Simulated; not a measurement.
`[CH3][SnH2][CH2][AlH2]` + `N=CO` → `[CH3][SnH2][O]C=N` + `[CH3][AlH2]`  (ligand exchange at the Sn–C bond)

Gas-phase electronic energies from the program, PBE0-D4/def2-TZVP geometries. CCSD(T)/CBS adds triple-zeta CCSD(T) − MP2 to the extrapolated MP2 energy (def2 sets, frozen cores). This one scheme is used for every species. Functionals use def2-TZVPP. B3LYP here is the variant with VWN-RPA as its local correlation; programs differ in this. Elements past krypton have def2 core potentials. For Sn outer-core shells are correlated without core-valence functions, which leaves a few kJ/mol of doubt a bond. Each species was taken in one conformer, which may not be the lowest.

```json
{"level": "r2SCAN", "ΔE (kcal/mol)": "-5.9"}
{"level": "B3LYP", "ΔE (kcal/mol)": "-6.8"}
```

Question: What does CCSD(T)/CBS give? (Best estimate.)

Answer: the program gave: -4.7 kcal/mol. The listed levels differ from it by -1.2, -2.1 kcal/mol.

Largest T1 diagnostic among the species: 0.014.

In def2-TZVPP, CCSD(T) changes the Hartree–Fock value by +2.6 kcal/mol (the triples alone add −0.0 kcal/mol) and MP2 changes it by +3.2 kcal/mol. From PBE to PBE0 (25 % exact exchange), in def2-TZVPP and without D4, ΔE moves by +0.9 kcal/mol.

CCSD(T)/CBS has its own doubt, a few kJ/mol and more with outer-core shells, so smaller differences from it don't rank the levels.

Wall-clock times of runs on species here (6 to 13 atoms): PBE0-D4/def2-TZVPP single point (4 runs), 0.85 to 6.5 s each; CCSD(T)/def2-TZVPP single point (4 runs), 6 s to 9.4 min each. They ran on 2 to 4 threads of various AMD EPYC and Arm Neoverse processors (where recorded). Some hosts were shared, and the program was a development build.
